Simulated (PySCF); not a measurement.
Sound and unsound settings

Molecule: SMILES C#C/C=C1C=C/1C, C7H6; geometry GFN2-xTB.

Molfile (atoms numbered from 1):
```
C7H6
     RDKit          3D

 13 13  0  0  0  0  0  0  0  0999 V2000
    2.9534   -0.7318    0.4547 C   0  0  0  0  0  0  0  0  0  0  0  0
    2.1708    0.1641    0.2878 C   0  0  0  0  0  0  0  0  0  0  0  0
    1.2547    1.2196    0.0925 C   0  0  0  0  0  0  0  0  0  0  0  0
   -0.0392    0.9983   -0.0712 C   0  0  0  0  0  0  0  0  0  0  0  0
   -1.4056    1.4229   -0.2864 C   0  0  0  0  0  0  0  0  0  0  0  0
   -1.1832    0.1172   -0.1722 C   0  0  0  0  0  0  0  0  0  0  0  0
   -1.6631   -1.2633   -0.1501 C   0  0  0  0  0  0  0  0  0  0  0  0
    3.6401   -1.5108    0.6000 H   0  0  0  0  0  0  0  0  0  0  0  0
    1.6583    2.2237    0.0829 H   0  0  0  0  0  0  0  0  0  0  0  0
   -2.0836    2.2289   -0.4303 H   0  0  0  0  0  0  0  0  0  0  0  0
   -1.1650   -1.8338   -0.9347 H   0  0  0  0  0  0  0  0  0  0  0  0
   -1.4005   -1.7238    0.8029 H   0  0  0  0  0  0  0  0  0  0  0  0
   -2.7415   -1.3107   -0.2936 H   0  0  0  0  0  0  0  0  0  0  0  0
  1  2  3  0
  2  3  1  0
  3  4  2  0
  4  5  1  0
  5  6  2  0
  6  7  1  0
  6  4  1  0
  1  8  1  0
  3  9  1  0
  5 10  1  0
  7 11  1  0
  7 12  1  0
  7 13  1  0
M  END
```

All runs: PySCF, non-relativistic, gas phase unless a solvent (IEF-PCM) is named; grid level 2, GIAOs and SCF threshold 1e-9 unless changed. The yardstick, PBE0/pcSseg-1, gives these isotropic shieldings σ (ppm, equivalent atoms averaged): C4 50.4, C5 51.8, C2 98.5, C7 173.2, H10 23.91, H11/H12/H13 29.09, H8 29.53.

**Question.** What do these inputs give? (1) PW91/STO-3G; guess sap; (2) revPBE/MINI; aux def2-universal-jkfit; conv 1e-07

**Answer.** 
```tsv
run	outcome	functions	wall time	C4	C5	C2	C7	H10	H11/H12/H13	H8
1	converged	41	18 s	129.1	116.6	168.2	213.3	25.54	30.68	30.19
2	converged	41	16 s	122.3	107.6	164.1	195.9	22.25	27.99	27.01
```

Times are on shared hosts with different chips, so compare them loosely.

**Question.** Comment on the technical settings and failures.

**Answer.** 
- Run 1: The functional and orbital basis differ from the yardstick's, which in itself moves the values. The starting guess changes the path of the SCF (14 cycles), not the solution, provided the same state is reached. With 41 functions the basis is far too small for magnetic properties.
- Run 2: The functional and orbital basis differ from the yardstick's, which in itself moves the values. With 41 functions the basis is far too small for magnetic properties. The other auxiliary basis adds little: it changes only the density-fitting error.

Runs 1, 2 were set up unsoundly or failed; their numbers aren't to be quoted as properties of the molecule.
